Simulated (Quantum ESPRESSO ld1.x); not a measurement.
Results of a calculation; reference values are marked as such.
Np+, 92 electrons, occupied as [Rn] 5f4 7s2 (not the ground configuration). Level of theory: Dirac Kohn-Sham, PW91, spin-unpolarised, spherical densities, point nucleus; open shells are shared between the two j in proportion to 2j + 1 (ld1.x of Quantum ESPRESSO 7.5).

Unscreened Slater integrals over Kohn-Sham orbitals (eV). Large and small components are both included.

| integral | value |
|---|---|
| F0(7s1/2,7s1/2) | 6.7530 |
| F0(7s1/2,5f7/2) | 8.4262 |
| G3(7s1/2,5f7/2) | 0.63681 |
| F0(7s1/2,5f5/2) | 8.4524 |
| G3(7s1/2,5f5/2) | 0.59707 |
| F0(7s1/2,6p3/2) | 8.1740 |
| G1(7s1/2,6p3/2) | 0.99849 |
| F0(5f7/2,5f7/2) | 17.721 |
| F2(5f7/2,5f7/2) | 8.6461 |
| F4(5f7/2,5f7/2) | 5.5807 |
| F6(5f7/2,5f7/2) | 4.0727 |
| F0(5f7/2,5f5/2) | 17.971 |
| F2(5f7/2,5f5/2) | 8.7794 |
| F4(5f7/2,5f5/2) | 5.6710 |
| G2(5f7/2,5f5/2) | 8.7697 |
| G4(5f7/2,5f5/2) | 5.6660 |
| G6(5f7/2,5f5/2) | 4.1367 |
| F0(5f7/2,6p3/2) | 14.734 |
| F2(5f7/2,6p3/2) | 6.6770 |
| G2(5f7/2,6p3/2) | 4.6866 |
| G4(5f7/2,6p3/2) | 3.4073 |
| F0(5f5/2,5f5/2) | 18.232 |
| F2(5f5/2,5f5/2) | 8.9242 |
| F4(5f5/2,5f5/2) | 5.7703 |
| F0(5f5/2,6p3/2) | 14.866 |
| F2(5f5/2,6p3/2) | 6.6513 |
| G2(5f5/2,6p3/2) | 4.5491 |
| G4(5f5/2,6p3/2) | 3.3262 |
| F0(6p3/2,6p3/2) | 13.325 |
| F2(6p3/2,6p3/2) | 7.2801 |

Timing: the calculation behind this took 0.77 s on one thread (processor not recorded).
